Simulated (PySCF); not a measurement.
Spinor energies of Ra⁷¹⁺ (radium, charge +71)

Start: [Ne] 3s2 3p5; 3p1/2 filled at m_j = -1/2, +1/2; 3p3/2 filled at m_j = -1/2, +1/2, +3/2. Calculated with PySCF 2.14 in an even-tempered Gaussian basis (17 s from 26 bohr⁻², ratio 2.4; 15 p from 34 bohr⁻², ratio 2.4; 4 d from 120 bohr⁻², ratio 2.6; 4 f from 180 bohr⁻², ratio 2.6): generalised Hartree-Fock with the X2C-1e Hamiltonian and a Gaussian nucleus; one run each with spin-orbit coupling (SO) switched off, then screened by Boettger's factors.

| spinor shell | electrons | ε, spin-free (eV) | ε, screened SO (eV) | weight of nominal j (screened SO) | rms radius, screened SO (bohr) |
| --- | --- | --- | --- | --- | --- |
| 1s1/2 | 2 | -110670.2 | -110607.4 | 1.000 | 0.0163 |
| 2s1/2 | 2 | -25288.8 | -25267.8 | 1.000 | 0.0654 |
| 2p1/2 | 2 | -22290.9 | -24582.3 | 1.000 | 0.0549 |
| 2p3/2 | 4 | -22290.9 | -21442.9 | 1.000 | 0.0636 |
| 3s1/2 | 2 | -9997.2 | -9990.3 | 1.000 | 0.159 |
| 3p1/2 | 2 | -9122.1 | -9721.4 | 1.000 | 0.150 |
| 3p3/2 | 3 | -9122.1 | -8893.4 | 1.000 | 0.164 |

```csv
quantity,spin-free,screened SO
E (hartree),-18853.11884,-18920.65510
M_J,3/2,3/2
⟨J²⟩,3.750,3.750
⟨L²⟩,2.000,2.103
⟨S²⟩,0.750,0.853
```

Each row is a mean over spinors that exchange with the open shell spreads, by up to 35.017 eV (3s1/2).

Breit and QED terms are absent; they matter most for the inner s and p1/2 levels.

Densities and radii are taken from the X2C orbitals without a picture-change correction, which distorts them close to the nucleus.

Without spin-orbit coupling the j labels of p, d and f shells carry no meaning; the spin-free column gives the mean over the occupied spinors of each nl shell.

Run times: two timed runs behind this took 5.3 s of wall time each, on one thread of Arm Neoverse N1. The hosts were shared, so the times are rough. Work shared with other runs, such as the integrals, isn't counted.
